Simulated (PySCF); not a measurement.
Continuum solvent and chemical shifts

Geometry:
```json
{"atom": "Si1", "x (Å)": "2.218", "y (Å)": "-1.398", "z (Å)": "-0.601"}
{"atom": "O2", "x (Å)": "2.613", "y (Å)": "0.214", "z (Å)": "-0.581"}
{"atom": "Si3", "x (Å)": "2.215", "y (Å)": "1.675", "z (Å)": "0.092"}
{"atom": "C4", "x (Å)": "0.660", "y (Å)": "1.522", "z (Å)": "1.126"}
{"atom": "Si5", "x (Å)": "-0.843", "y (Å)": "1.099", "z (Å)": "0.096"}
{"atom": "N6", "x (Å)": "-2.022", "y (Å)": "0.128", "z (Å)": "0.918"}
{"atom": "C7", "x (Å)": "-2.579", "y (Å)": "-0.874", "z (Å)": "0.025"}
{"atom": "C8", "x (Å)": "-1.431", "y (Å)": "-1.289", "z (Å)": "-0.904"}
{"atom": "N9", "x (Å)": "-0.578", "y (Å)": "-0.127", "z (Å)": "-1.119"}
{"atom": "H10", "x (Å)": "3.488", "y (Å)": "-2.159", "z (Å)": "-0.390"}
{"atom": "H11", "x (Å)": "1.659", "y (Å)": "-1.809", "z (Å)": "-1.921"}
{"atom": "H12", "x (Å)": "1.281", "y (Å)": "-1.759", "z (Å)": "0.504"}
{"atom": "H13", "x (Å)": "1.996", "y (Å)": "2.659", "z (Å)": "-1.013"}
{"atom": "H14", "x (Å)": "3.363", "y (Å)": "2.149", "z (Å)": "0.923"}
{"atom": "H15", "x (Å)": "0.811", "y (Å)": "0.734", "z (Å)": "1.883"}
{"atom": "H16", "x (Å)": "0.498", "y (Å)": "2.477", "z (Å)": "1.656"}
{"atom": "H17", "x (Å)": "-1.322", "y (Å)": "2.386", "z (Å)": "-0.515"}
{"atom": "H18", "x (Å)": "-2.621", "y (Å)": "0.442", "z (Å)": "1.671"}
{"atom": "H19", "x (Å)": "-3.431", "y (Å)": "-0.490", "z (Å)": "-0.575"}
{"atom": "H20", "x (Å)": "-2.949", "y (Å)": "-1.749", "z (Å)": "0.587"}
{"atom": "H21", "x (Å)": "-0.857", "y (Å)": "-2.109", "z (Å)": "-0.430"}
{"atom": "H22", "x (Å)": "-1.824", "y (Å)": "-1.680", "z (Å)": "-1.855"}
{"atom": "H23", "x (Å)": "-0.336", "y (Å)": "0.079", "z (Å)": "-2.078"}
```

GIAO PBE0/pcSseg-1 in PySCF on one PBE0-D3(BJ)/def2-SVP conformer, non-relativistic, equivalent nuclei averaged. Solvents enter as an IEF-PCM continuum (chloroform with ε = 4.7, methanol with ε = 32.6) around the gas-phase geometry. Shifts are referred to TMS computed in the same medium.

Gas phase, δ in ppm: Si5 -7.2, Si3 -21.6, Si1 -40.7, C7/C8 46.3, C4 4.2, H17 5.43, H13/H14 5.16, H10/H11/H12 4.88, H20/H21 3.14, H19/H22 3.01, H18/H23 0.38, H15/H16 0.05. Dipole moment 2.69 D.

Problem. How does each δ change in the continuum?

Solution. 
```tsv
atoms	environment	Δδ, chloroform	Δδ, methanol
Si5	silicon bonded to C, 2 N, H, in a 5-membered ring	-0.4	-0.4
Si3	silicon bonded to C, O, 2 H	+1.3	+1.7
Si1	silicon bonded to O, 3 H	0.0	0.0
C7/C8	sp3 CH2 bonded to N	+0.7	+0.9
C4	sp3 CH2 bonded to 2 Si	+0.5	+0.6
H17	hydrogen on a silicon bonded to C, 2 N, in a 5-membered ring	-0.10	-0.14
H13/H14	hydrogen on a silicon bonded to C, O	-0.06	-0.08
H10/H11/H12	hydrogen on a silicon bonded to O	-0.05	-0.07
H20/H21	hydrogen on an sp3 CH2 bonded to N	-0.02	-0.04
H19/H22	hydrogen on an sp3 CH2 bonded to N	+0.06	+0.09
H18/H23	hydrogen on a nitrogen bonded to C, Si, in a 5-membered ring	+0.35	+0.49
H15/H16	hydrogen on an sp3 CH2 bonded to 2 Si	+0.12	+0.17
```

Changes are relative to the gas phase. The dipole moment becomes 3.09 D in chloroform, 3.24 D in methanol.

Problem. Which of the listed nuclei move most (in ppm), and what does the model miss? (N and O are left out, as their reference compounds move with the solvent too.)

Solution. Si3 (silicon bonded to C, O, 2 H, +1.7 ppm) in methanol. A continuum only polarises the solute; specific hydrogen bonds, the anisotropy of aromatic solvents and changes of geometry or conformer are outside it.

Run times: 3 timed runs behind this (PBE0/pcSseg-1 NMR shielding; inputs of 23 atoms) took 67 s to 2.5 min of wall time each, on one thread of Intel Xeon at 2.5 GHz (where recorded). Some hosts were shared with other jobs.
